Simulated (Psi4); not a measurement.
H$_{4}$AlF$_{2}$N (SMILES N.[F][AlH][F]), singlet, at a GFN2-xTB geometry (such geometries of metal compounds can be far from the true shape).

Psi4 was given this input:
```
memory 2 GB

molecule {
0 1
  Al    0.09171219   -0.31035374    0.44498568
  H     1.02248194   -1.35229610    1.00492044
  F     0.24905392    1.23259678    1.03723426
  F    -1.40038199   -0.83196859   -0.06273867
  N     0.78823692    0.14666569   -1.45726056
  H     0.76890504   -0.64446973   -2.09378347
  H     1.72131898    0.54764743   -1.45863932
  H     0.13932982    0.85140346   -1.80694784
}

set basis def2-sv(p)
set freeze_core true

energy('mp2')
print_variables()
```

Problem. Predict the number of basis functions from MP2/def2-SV(P) run with Psi4.

Solution. 68

Problem. What is the computed MP2 correlation energy (MP2/def2-SV(P))?

Solution. -0.5983 Eh

Problem. Predict the nuclear repulsion energy from MP2/def2-SV(P).

Solution. 175.5447 Eh

Problem. Give the total energy at the level MP2/def2-SV(P).

Solution. -498.0682 Eh
